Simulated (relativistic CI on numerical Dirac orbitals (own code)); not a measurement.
## Level scheme of Fr85+

These numbers are calculated, not measured: Dirac-Coulomb-Breit CI, separate exchange-only KLI orbitals for each configuration, a model potential for QED, unscaled Slater integrals (own radial code, finite nucleus).

Configurations in the expansion: 1s2, 1s.2s, 1s.2p, 1s.3s, 1s.3p, 1s.3d, 1s.4s, 1s.4p, 1s.4d, 1s.4f, 1s.5s, 1s.5p, 1s.5d, 1s.5f, 1s.5g, 1s.6s, 1s.6p, 1s.6d, 2s2. Levels of other configurations are missing.

```tsv
No.	Configuration	Term	J	E (10³ cm⁻¹)	%	Landé g	Lifetime (s)	jj configuration (%)
1	1s2	1S	0	0	100			closed (100)
2	1s.2s	3S	1	681480	100	1.813	1.58e-14	1s 2s (100)
3	1s.2p	3P°	1	682609	67	1.146	4.17e-17	1s 2p1/2 (100)
4	1s.2s	1S	0	683267	100			1s 2s (100)
5	1s.2p	3P°	0	683297	100			1s 2p1/2 (100)
6	1s.2p	3P°	2	709542	100	1.385	5.69e-15	1s 2p3/2 (100)
7	1s.2p	1P°	1	710029	67	1.174	2.42e-17	1s 2p3/2 (100)
8	1s.3s	3S	1	816269	100	1.835	1.29e-15	1s 3s (100)
9	1s.3p	3P°	1	816560	67	1.168	1.39e-16	1s 3p1/2 (100)
10	1s.3p	3P°	0	816737	100		5.94e-16	1s 3p1/2 (100)
11	1s.3s	1S	0	816743	100		1.37e-15	1s 3s (100)
12	1s.3p	3P°	2	824591	100	1.407	9.74e-16	1s 3p3/2 (100)
13	1s.3d	3D	2	824664	60	1.006	2.35e-16	1s 3d3/2 (100)
14	1s.3d	3D	1	824721	100	0.544	2.45e-16	1s 3d3/2 (100)
15	1s.3p	1P°	1	824742	67	1.210	7.78e-17	1s 3p3/2 (100)
16	1s.3d	3D	3	826792	100	1.265	2.84e-16	1s 3d5/2 (100)
17	1s.3d	1D	2	826829	60	1.091	2.70e-16	1s 3d5/2 (100)
18	1s.4s	3S	1	862113	100	1.842	2.00e-15	1s 4s (100)
19	1s.4p	3P°	1	862228	67	1.176	3.26e-16	1s 4p1/2 (100)
20	1s.4p	3P°	0	862298	100		1.04e-15	1s 4p1/2 (100)
21	1s.4s	1S	0	862303	100		2.07e-15	1s 4s (100)
22	1s.4p	3P°	2	865579	100	1.415	1.58e-15	1s 4p3/2 (100)
23	1s.4d	3D	2	865611	60	1.014	5.30e-16	1s 4d3/2 (100)
24	1s.4d	3D	1	865635	100	0.557	5.58e-16	1s 4d3/2 (100)
25	1s.4p	1P°	1	865643	67	1.224	1.81e-16	1s 4p3/2 (100)
26	1s.4d	3D	3	866516	100	1.273	6.56e-16	1s 4d5/2 (100)
27	1s.4f	3F°	3	866517	57	0.987	1.23e-15	1s 4f5/2 (100)
28	1s.4f	3F°	2	866527	100	0.701	1.23e-15	1s 4f5/2 (100)
29	1s.4d	1D	2	866532	60	1.102	6.12e-16	1s 4d5/2 (100)
30	1s.4f	3F°	4	866949	100	1.202	1.29e-15	1s 4f7/2 (100)
31	1s.4f	1F°	3	866956	57	1.060	1.29e-15	1s 4f7/2 (100)
32	1s.5s	3S	1	882811	100	1.845	3.26e-15	1s 5s (100)
33	1s.5p	3P°	1	882868	67	1.179	6.34e-16	1s 5p1/2 (100)
34	1s.5p	3P°	0	882903	100		1.79e-15	1s 5p1/2 (100)
35	1s.5s	1S	0	882906	100		3.33e-15	1s 5s (100)
36	1s.5p	3P°	2	884565	100	1.419	2.63e-15	1s 5p3/2 (100)
37	1s.5d	3D	2	884582	60	1.018	1.01e-15	1s 5d3/2 (100)
38	1s.5d	3D	1	884594	100	0.564	1.06e-15	1s 5d3/2 (100)
39	1s.5p	1P°	1	884598	67	1.230	3.49e-16	1s 5p3/2 (100)
40	1s.5d	3D	3	885045	100	1.277	1.26e-15	1s 5d5/2 (100)
41	1s.5f	3F°	3	885046	57	0.990	2.34e-15	1s 5f5/2 (100)
42	1s.5f	3F°	2	885051	100	0.707	2.34e-15	1s 5f5/2 (100)
43	1s.5d	1D	2	885054	60	1.108	1.16e-15	1s 5d5/2 (100)
44	1s.5g	3G	4	885268	55	0.983	4.12e-15	1s 5g7/2 (100)
45	1s.5f	3F°	4	885268	100	1.206	2.46e-15	1s 5f7/2 (100)
```

Energies count from the lowest computed level; ° marks odd parity; lifetimes are radiative, by E1, M1, E2, M2 decay to levels of this space only; some are left blank where a channel outside the calculation adds to the decay or the decay crosses a small, uncertain gap. Filled j subshells are mostly left out of the jj labels.

The mean weight of the leading LS term, summed over parents, in these 45 levels is 85 %, and that of the leading jj configuration (from the same eigenvectors) 100 %, so jj coupling describes them better and the LS labels are nominal.

At this charge energies of transitions that change n are usually good to better than 1 %, and those within a shell (Δn = 0) to a few per cent.

LS names give the leading component of a level, which can be under half, so a name can repeat, a term be missing and a line seem to break the LS rules.

Time and hardware: a run of the calculation behind this needed 1.5 s of wall time on one thread (processor not recorded).
